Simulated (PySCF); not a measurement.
## Substituent chemical shifts

Parent skeleton `[CH3:1][O:2][SiH:3]1[CH2:4][CH2:5][CH2:6]1`; one hydrogen on atom 1 is replaced by X. Hydrogens on one atom are averaged.

Level of theory: structure optimised with GFN2-xTB, GIAO PBE0/pcSseg-1 shieldings, in PySCF 2.14 (no solvent model, non-relativistic, rapidly exchanging positions averaged, one computed conformer).

δ = σ(ref) − σ, references computed at the same level: 13C, 29Si, 1H vs TMS; 17O vs H2O.

Parent (X = H): C1 53.6, O2 25.8, Si3 2.4, C4/C6 22.6, C5 15.0, H(C1) 3.86, H(Si3) 5.42, H(C4)/H(C6) 1.58, H(C5) 1.80 ppm. Effects are Δδ = δ(X) − δ(H), positive for deshielding.

(1) Give Δδ (ppm) for X = SO2CH3, CH2Cl, SSiH3, SO3H, OCHF2, CN.

(2) Which position responds most, and to which substituents?

Answers

(1) 
```csv
X,SMILES,C1,O2,Si3,C4/C6,C5,H(C1),H(Si3),H(C4)/H(C6),H(C5)
SO2CH3,CS(=O)(=O)CO[SiH]1CCC1,+30.3,+17.2,-21.1,+5.5,-0.3,+0.70,-0.01,+0.01,-0.18
CH2Cl,ClCCO[SiH]1CCC1,+17.1,+27.6,-5.1,+2.8,-0.5,+0.30,+0.12,+0.03,-0.07
SSiH3,[SiH3]SCO[SiH]1CCC1,+14.6,+45.9,-8.9,-2.0,+0.0,+1.26,+0.53,+0.00,+0.07
SO3H,O=S(=O)(O)CO[SiH]1CCC1,+29.3,+10.3,-29.6,+5.8,-0.8,+1.07,-0.24,+0.08,-0.17
OCHF2,FC(F)OCO[SiH]1CCC1,+34.5,+56.0,-1.8,-1.6,+0.4,+1.51,+0.35,+0.09,+0.12
CN,N#CCO[SiH]1CCC1,-2.1,+10.8,+4.6,+0.3,+0.1,+0.61,+0.06,+0.14,+0.09
```

(2) O2: from +10.3 ppm with SO3H to +56.0 ppm with OCHF2.

Experimental scales use liquid or dissolved standards, which lie at an offset from isolated H2O (liquid H2O: subtract about 36 ppm).

Run times: 7 timed runs behind this (PBE0/pcSseg-1 NMR shielding; inputs of 16 to 22 atoms) needed 31 to 82 s of wall time each (median 60 s), on one thread of Arm Neoverse N1 or Intel Xeon Platinum 8259CL. The hosts were shared with other jobs, which can slow a run.
